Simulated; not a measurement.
Reactions of C6H12 (`CC/C=C\CC`).

Gas-phase electronic energies from the program, PBE0-D4/def2-TZVP geometries. CCSD(T)/CBS is the MP2 limit (def2-TZVPP, def2-QZVPP) plus CCSD(T) − MP2 in def2-TZVPP, frozen cores. This one scheme is used for every species. Double bonds are as drawn, so ΔE can hold a change between cis and trans. DFT in def2-TZVPP. One conformer a species, not always the lowest.

```
                                                        reaction  CCSD/CBS(def2) (eV)  ωB97M-V (eV)  B2PLYP (eV)  MP2/CBS(def2) (eV)  CCSD(T)/CBS(def2) (eV)
                         `CC/C=C\CC` + CH₄ → `C/C=C\CC` + ethane                 0.07          0.08         0.06                0.11                    0.09
           `CC/C=C\CC` + `NC(O)(F)F` → `CNC(O)(F)F` + `C/C=C\CC`                 0.27          0.26         0.26                0.30                    0.27
             `CC/C=C\CC` + `CC(C)C` → `CC/C=C\C(C)(C)C` + ethane                 0.08          0.06         0.13                0.01                    0.04
                                        `CC/C=C\CC` → `C1CCCCC1`                -0.62         -0.65        -0.48               -0.69                   -0.61
                        `CC/C=C\CC` + HCl → `CC/C=C\Cl` + ethane                 0.21          0.16         0.12                0.19                    0.20
                                       `CC/C=C\CC` → `C=CCC(C)C`                 0.01          0.00         0.06               -0.01                    0.00
                                     `CC/C=C\CC` → `CC(C)=C(C)C`                 0.02         -0.05         0.02               -0.05                   -0.01
`CC/C=C\CC` + `[NH2][AlH][NH2]` → `C[NH][AlH][NH2]` + `C/C=C\CC`                 0.46          0.44         0.42                0.50                    0.47
```

Largest T1 diagnostic: 0.011, for `NC(O)(F)F`.

Wall-clock times of runs on species here (2 to 24 atoms): PBE0-D4/def2-TZVPP single point (15 runs), 0.2 to 17 s each on 2 to 4 threads, plus one NVIDIA H100 GPU for 5 of the runs; CCSD(T)/def2-QZVPP single point (4 runs), 0.95 s to 8.8 min each on 2 to 4 threads. They ran on various AMD EPYC, Arm Neoverse and Intel Xeon processors (where recorded). Some hosts and some GPUs were shared, so the times are rough. The program was a development build.
